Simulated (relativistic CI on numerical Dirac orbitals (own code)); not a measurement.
What each ingredient does to the levels of Cf⁴¹⁺

Base calculation: Dirac-Coulomb-Breit CI, orbitals from a KLI potential per configuration, a model potential for QED, unscaled Slater integrals.

Configuration list (outside the closed core [Ar] 3d10): 4s2 4p6 4d10 4f11, 4s2 4p6 4d9 4f12, 4s2 4p6 4d10 4f10 5s, 4s2 4p6 4d8 4f13, 4s2 4p6 4d10 4f9 5s2, 4s2 4p6 4d10 4f10 5p, 4s2 4p5 4d10 4f12, 4s2 4p6 4d10 4f10 5d, 4s 4p6 4d10 4f12, 4s2 4p4 4d10 4f13, 4s2 4p5 4d9 4f13, 4p6 4d10 4f13, 4s 4p6 4d9 4f13, 4s 4p6 4d10 4f11 5s, 4s 4p5 4d10 4f13, 4p6 4d10 4f12 5s. Levels of other configurations are missing.

Variants: (1) valence Slater integrals scaled by 0.9; (2) Breit term removed. Shifts of the energy above 4s2 4p6 4d10 4f11 4I°_15/2, in cm⁻¹, for the lowest level and the first level of each name with at least 55 % of one term (blank where a level changes its place among those of its configuration and J or its character, or is not in the variant):

| Level | Base | Δ(1) | Δ(2) |
| --- | --- | --- | --- |
| 4s2 4p6 4d10 4f11 4I°_15/2 | 0 | 0 | 0 |
| 4s2 4p6 4d10 4f11 2D°_5/2 | 109218 | -9500 | -4997 |
| 4s2 4p6 4d10 4f11 4I°_13/2 | 131041 | +988 | +3188 |
| 4s2 4p6 4d10 4f11 4F°_7/2 | 180957 | -3725 | +287 |
| 4s2 4p6 4d10 4f11 2K°_15/2 | 190053 | -5631 | +4840 |
| 4s2 4p6 4d10 4f11 4G°_9/2 | 204304 | -5728 | +398 |
| 4s2 4p6 4d10 4f11 2P°_1/2 | 221540 | -7194 | -761 |
| 4s2 4p6 4d10 4f11 2I°_13/2 | 229047 | -8696 | +4286 |
| 4s2 4p6 4d10 4f11 2L°_17/2 | 245152 | -11133 | +6960 |
| 4s2 4p6 4d10 4f11 4D°_7/2 | 245690 | -9309 | -393 |
| 4s2 4p6 4d10 4f11 4I°_11/2 | 284169 | -595 | +6577 |
| 4s2 4p6 4d10 4f11 2G°_7/2 | 318354 | -13568 | +1832 |
| 4s2 4p6 4d10 4f11 2K°_13/2 | 347433 | -7128 | +8685 |
| 4s2 4p6 4d10 4f11 2L°_15/2 | 375268 | -9972 | +10136 |

At this charge energies of transitions that change n are usually good to better than 1 %, and those within a shell (Δn = 0) to a few per cent.

Ionisation energy from the two ground configurations alone: base 1958.76 eV; valence Slater integrals scaled by 0.9 1959.19 eV. The NIST ASD value (theoretical) is 1880 eV. The gap of more than 2 % comes from missing correlation, or from a tabulated value that is itself an estimate.

LS names give the leading component of a level, which can be under half, so a name can repeat, a term be missing and a line seem to break the LS rules.

Timing: 3 timed runs behind this took 1.7 to 1.9 s of wall time each, on one thread (processor not recorded).
